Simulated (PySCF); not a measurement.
Choosing a molecule for a target property.

Species are written as SMILES; each is one conformer at its optimised geometry, gas phase (atoms past krypton carry core potentials, spin–orbit coupling is left out); the electronic structure was computed with PySCF and density fitting.

Dipoles, sizes and rotational constants follow the conformer. The torsions of the flexible species, by atom-mapped SMILES:
- `[CH:1]#[C:2][SiH2:3][PH2:4]`: H–P4–Si3–C2 -46°, H–P4–Si3–C2 48°
- `[CH3:1][CH2:2][O:3][SiH2:4][SiH2:5][NH2:6]`: C1–C2–O3–Si4 82°, C2–O3–Si4–Si5 171°, O3–Si4–Si5–N6 -174°, H–N6–Si5–Si4 -167°, H–N6–Si5–Si4 55°
- `[CH3:1][O:2][C@H:3]([SiH3:4])[SiH2:5][NH2:6]`: C1–O2–C3–Si4 -86°, O2–C3–Si5–N6 -51°, H–N6–Si5–C3 -178°, H–N6–Si5–C3 46°
- `[CH3:1][CH2:2][SiH2:3][SeH:4]`: C1–C2–Si3–Se4 179°, H–Se4–Si3–C2 -65°

Task: Wanted: vertical ionisation energy above 8.9 eV (ΔSCF CAM-B3LYP/def2-SVPD) and HOMO–LUMO gap below 9.3 eV (CAM-B3LYP/def2-SVPD), at PBE0-D3(BJ)/def2-SVP geometries. Which candidate meets both?
A. `CO[C@H]([SiH3])[SiH2]N`
B. `CCO[SiH2][SiH2]N`
C. `C#C[SiH2]P`
D. `N#[N]->[Mo](<-[C-]#[O+])(<-[C-]#[O+])(<-[C-]#[O+])(<-[C-]#[O+])<-[C-]#[O+]`
E. `[PH3]->[Pd+]1234([Br])<-[cH]5[cH]->1[cH]->2[cH-]->3[cH]->45`

Result: B. Computed values:
| species | vertical ionisation energy | HOMO–LUMO gap |
| --- | --- | --- |
| [PH3]->[Pd+]1234([Br])<-[cH]5[cH]->1[cH]->2[cH-]->3[cH]->45 | 7.51 eV | 5.61 eV |
| N#[N]->[Mo](<-[C-]#[O+])(<-[C-]#[O+])(<-[C-]#[O+])(<-[C-]#[O+])<-[C-]#[O+] | 8.63 eV | 6.98 eV |
| CO[C@H]([SiH3])[SiH2]N | 9.07 eV | 9.47 eV |
| CCO[SiH2][SiH2]N | 9.42 eV | 9.20 eV |
| C#C[SiH2]P | 9.61 eV | 9.36 eV |

Task: Wanted: lowest singlet excitation below 4 eV (TDDFT CAM-B3LYP/def2-SVPD) and static isotropic polarisability above 80 au (CAM-B3LYP/def2-SVPD), at PBE0-D3(BJ)/def2-SVP geometries. Which candidate meets both?
A. `C#C[SiH2]P`
B. `C[NH][Sn]([CH3])([NH]C)[NH]C`
C. `CC[SiH2][SeH]`
D. `N#[N]->[Mo](<-[C-]#[O+])(<-[C-]#[O+])(<-[C-]#[O+])(<-[C-]#[O+])<-[C-]#[O+]`

Result: D. Computed values:
```csv
species,lowest singlet excitation,static isotropic polarisability
N#[N]->[Mo](<-[C-]#[O+])(<-[C-]#[O+])(<-[C-]#[O+])(<-[C-]#[O+])<-[C-]#[O+],3.54 eV,142.9 au
C[NH][Sn]([CH3])([NH]C)[NH]C,5.12 eV,114.2 au
CC[SiH2][SeH],5.30 eV,82.7 au
C#C[SiH2]P,5.86 eV,78.0 au
```

Cost: 7 timed runs behind this (TDDFT CAM-B3LYP/def2-SVPD; inputs of 9 to 23 atoms) took 25 s to 12 min of wall time each (median 5.2 min), on one thread of various AMD EPYC, Arm Neoverse and Intel Xeon processors (where recorded). Some hosts were shared with other jobs.
